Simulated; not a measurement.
Reactions of C2H3BClF3O, SMILES `FC(F)(F)COBCl`.

Calculated with an electronic-structure code (gas phase, PBE0-D4/def2-TZVP geometries, no zero-point term in ΔE). CCSD(T)/CBS is the MP2 limit (def2-TZVPP, def2-QZVPP) plus CCSD(T) − MP2 in def2-TZVPP, frozen cores. This one scheme is used for every species. DFT in def2-TZVPP. For Ga outer-core shells are correlated without core-valence functions, which leaves a few kJ/mol of doubt a bond. Scalar relativity is left out up to krypton. One conformer a species, not always the lowest. Close contacts that the SMILES don't draw, and that count in the energies: Ga···S 2.62 Å in `S[CH2][GaH2]`.

```tsv
reaction	r2SCAN-D4 (kJ/mol)	MP2/CBS(def2) (kJ/mol)
`FC(F)(F)COBCl` + `OCS` → `SCOBCl` + `OCC(F)(F)F`	-15	-14
`FC(F)(F)COBCl` + `CBF` → `CB(F)BCl` + `OCC(F)(F)F`	163	168
`FC(F)(F)COBCl` + `BBC` → `BB(C)BCl` + `OCC(F)(F)F`	132	138
`FC(F)(F)COBCl` + `S[CH2][GaH2]` → `SCBCl` + `FC(F)(F)C[O][GaH2]`	60	60
`FC(F)(F)COBCl` + `OCF` → `FCOC(F)(F)F` + `COBCl`	6	16
`FC(F)(F)COBCl` + `CC=O` → `O=CCBCl` + `OCC(F)(F)F`	127	126
`FC(F)(F)COBCl` + `FC(F)(F)S` → `FC(F)(F)SC(F)(F)F` + `COBCl`	44	51
`FC(F)(F)COBCl` + H₂O → `OCC(F)(F)F` + `OBCl`	-13	-6
`FC(F)(F)COBCl` + `C[SiH3]` → `C[SiH2]BCl` + `OCC(F)(F)F`	156	159
```

Q: Give the CCSD(T)/CBS values in the same order. (An estimate is asked.)

A: the program gave: -13, 162, 135, 59, 14, 127, 53, -7, 154 kJ/mol.

Largest T1 diagnostic: 0.014, for `O=CCBCl`.

Wall times of runs on species here: PBE0-D4/def2-TZVP vibrational analysis (20 runs), 0.8 s to 4.6 min each. They ran on 2 to 4 threads of various AMD EPYC, Arm Neoverse and Intel Xeon processors (where recorded), plus one NVIDIA H100 GPU for one of the runs. Some shared hosts and GPUs; development build.
